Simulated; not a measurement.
Species: the rubidium ion Rb2+. Configuration: [Ar] 3d10 4s2 4p5 (the NIST ground configuration).

Calculated with a radial shooting solver on a logarithmic mesh with Libxc functionals: scalar-relativistic Kohn-Sham, LDA (Slater exchange, Perdew-Wang correlation), spin-polarised, spherical densities, finite nucleus; open shells are filled with parallel spins first (spin-orbit coupling, left out, can overturn this in heavy ions); Fermi nuclear charge, rms radius 4.2036 fm.

Energy parts (eV):
total: -80993.318
kinetic: 82923.254
electron-nucleus: -194613.986
Hartree: 33323.398
exchange-correlation: -2625.985

Orbitals (lengths in bohr, moments of r in powers of bohr; r(90%) holds 90 % of the orbital's charge):
| orbital | occ. | eigenvalue (eV) | <r> | r(90%) | <r^2> |
|---|---|---|---|---|---|
| 1s up | 1 | -15030.22 | 0.04034 | 0.0722 | 0.002192 |
| 1s down | 1 | -15030.12 | 0.04034 | 0.0722 | 0.002192 |
| 2s up | 1 | -2025.683 | 0.1781 | 0.275 | 0.03739 |
| 2s down | 1 | -2025.611 | 0.1781 | 0.275 | 0.03739 |
| 2p up | 3 | -1799.725 | 0.1552 | 0.253 | 0.02947 |
| 2p down | 3 | -1799.625 | 0.1552 | 0.253 | 0.02947 |
| 3s up | 1 | -317.0935 | 0.5116 | 0.760 | 0.3007 |
| 3s down | 1 | -316.9571 | 0.5115 | 0.760 | 0.3006 |
| 3p up | 3 | -244.6215 | 0.5194 | 0.791 | 0.3154 |
| 3p down | 3 | -244.4690 | 0.5192 | 0.791 | 0.3152 |
| 3d up | 5 | -124.3060 | 0.5253 | 0.856 | 0.3382 |
| 3d down | 5 | -124.1286 | 0.5247 | 0.855 | 0.3373 |
| 4s up | 1 | -50.9454 | 1.419 | 2.08 | 2.288 |
| 4s down | 1 | -50.0655 | 1.421 | 2.09 | 2.295 |
| 4p up | 3 | -34.2907 | 1.632 | 2.44 | 3.055 |
| 4p down | 2 | -33.4472 | 1.639 | 2.45 | 3.086 |
| 5s up | 0 | -13.1589 | 3.567 | 5.13 | 14.30 |
| 4d up | 0 | -13.0917 | 2.514 | 3.90 | 7.433 |
| 5s down | 0 | -12.9580 | 3.604 | 5.18 | 14.59 |
| 4d down | 0 | -12.5593 | 2.576 | 4.01 | 7.818 |

The highest occupied level is 4p down at -33.447 eV. The spin density at the nucleus is -0.2565 e/bohr^3 (1s -0.1723, 2s 0.0301, 3s -0.0378, 4s -0.0765). Summed over all electrons, <r^2> = 26.05 bohr^2, which gives a Langevin (diamagnetic) susceptibility term of -20.6 x 10^-6 cm^3/mol. The density falls to 0.001 e/bohr^3 at r = 3.41 bohr. The electron density at the nucleus is 5.554e+04 e/bohr^3 (large components only).

Run on one thread of a shared host, so times are rough (Arm Neoverse N1): 0.22 s of CPU time, 0.22 s wall, 14 iterations on 2254 mesh points.
